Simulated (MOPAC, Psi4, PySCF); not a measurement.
Interaction energy of C3H6O ··· H4O4Si (SMILES CC(C)=O and O[Si](O)(O)O), singlet. Monomers: optimised at B3LYP-D3(BJ) (def2-TZVP), held rigid. Orientation: lowest of the rigid-body minima from ten starts at GFN2-xTB. The monomers approach along the line of their centres of mass (distance R); nothing else relaxes.

- RKS-BP86/6-31G* = restricted BP86/6-31G*, spherical d, no counterpoise correction (PySCF 2.14.0)
- RKS-B3LYP/3-21G = restricted B3LYP/3-21G, no counterpoise correction (PySCF)
- PM7, restricted, heats of formation (MOPAC)
- SAPT0/jun-cc-pVDZ, frozen core (Psi4)

Interaction energies in kJ/mol:

```tsv
R / Å	RKS-BP86/6-31G*	RKS-B3LYP/3-21G	PM7
3.10	71.70	21.43	91.90
3.33	5.10	-38.26	10.51
3.54	-17.50	-51.94	-18.13
3.71	-22.96	-50.66	-20.81
3.93	-22.38	-42.76	-21.78
4.07	-20.19	-36.67	-21.45
4.42	-13.99	-22.54	-17.60
4.70	-10.01	-14.09	-14.03
5.21	-5.35	-5.79	-9.25
5.89	-2.54	-2.50	-5.68
6.90	-1.13	-1.15	-2.73
8.24	-0.47	-0.49	-0.70
```

Q: What does SAPT0/jun-cc-pVDZ give at the same points?

A: 3.10: 65.93; 3.33: 0.87; 3.54: -20.95; 3.71: -26.57; 3.93: -26.68; 4.07: -24.83; 4.42: -18.59; 4.70: -14.08; 5.21: -8.42; 5.89: -4.44; 6.90: -1.95; 8.24: -0.78 (kJ/mol).
